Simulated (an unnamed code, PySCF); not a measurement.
B3LYP/LANL2DZ with its ECPs against CAM-B3LYP for [IrH4]−. Each level is taken at its own relaxed geometries (PySCF for B3LYP/LANL2DZ with its ECPs; the unnamed code for the rest; where no basis is named, def2-TZVPD with def2 ECPs; DFT functionals carry a dispersion term only where D3 is named; B3LYP without a tag has the VWN-RPA local term).

The structure compared is the lowest at CAM-B3LYP among those that both levels reach and that pass the checks made (modes over 15 cm⁻¹, clear bonding, no singlet with degenerate open orbitals and, where defined, T1 under 0.022 for singlets or 0.03 for open shells and <S²> within 0.1 of the pure value). Its geometry at B3LYP/LANL2DZ with its ECPs:

```xyz
5

Ir    -0.0129    -0.3516    -0.0105
H      0.3528     0.3503     1.3850
H      1.4234     0.3559    -0.1098
H     -0.5942     1.0260    -0.4221
H     -1.1684    -1.3837    -0.8417
```
Charge -1, spin multiplicity 1.

```
quantity                                              B3LYP/LANL2DZ with its ECPs  r2SCANh  CAM-B3LYP
----------------------------------------------------  ---------------------------  -------  ---------
triplet above singlet (kcal/mol)                                             15.7     14.8          ?
quintet above singlet (kcal/mol)                                             62.7     55.0          ?
shortest Ir–H bond of the singlet (Å)                                       1.551    1.530          ?
longest Ir–H bond of the singlet (Å)                                        1.758    1.747          ?
highest mode of the singlet (cm⁻¹)                                           2345     2434          ?
harmonic zero-point energy of the singlet (kcal/mol)                        16.12    16.39          ?
```

Problem. Estimate the withheld CAM-B3LYP values from the levels shown.

Solution. 
- triplet above singlet (kcal/mol), CAM-B3LYP: 15.4
- quintet above singlet (kcal/mol), CAM-B3LYP: 59.2
- shortest Ir–H bond of the singlet (Å), CAM-B3LYP: 1.538
- longest Ir–H bond of the singlet (Å), CAM-B3LYP: 1.758
- highest mode of the singlet (cm⁻¹), CAM-B3LYP: 2397
- harmonic zero-point energy of the singlet (kcal/mol), CAM-B3LYP: 16.25

B3LYP/LANL2DZ with its ECPs − CAM-B3LYP: triplet above singlet (kcal/mol) +0.3; quintet above singlet (kcal/mol) +3.5; shortest Ir–H bond of the singlet (Å) +0.013; longest Ir–H bond of the singlet (Å) 0.000; highest mode of the singlet (cm⁻¹) -52; harmonic zero-point energy of the singlet (kcal/mol) -0.13.

Energy differences are electronic, without zero-point terms. Open shells are unrestricted. Singlets are restricted at B3LYP/LANL2DZ with its ECPs. Singlets are unrestricted at r2SCANh, CAM-B3LYP. Only some starts were tried; other isomers or loose complexes may lie lower. Modes are matched by rank, not by symmetry. The multiplicity alone is fixed; the levels may sit in different spatial states. CCSD(T) was run as well, but none of its ends passes the checks.

CAM-B3LYP is itself an approximate functional, so these are differences between two approximations. Differences are taken before rounding.
Like structures have the same bonds, angles within 12° and torsions within 30°; open shells and d-metal species must also agree within 0.045 Å and 12 % in the top mode, and such a diatomic may not be both longer by over 0.015 Å and stiffer by over 3 % at one level, to screen out the grossest mismatches of electronic state.
Spin–orbit coupling is left out, which matters for heavy atoms.
Bonds are judged by distance (1.2 times the sum of covalent radii, 1.32 for bridging hydrogen, 1.5 where pieces are held stiffly; atoms across a flat four-ring of two O, N, S or halogen bridges, and doubly bridged s-block atoms, are not joined).
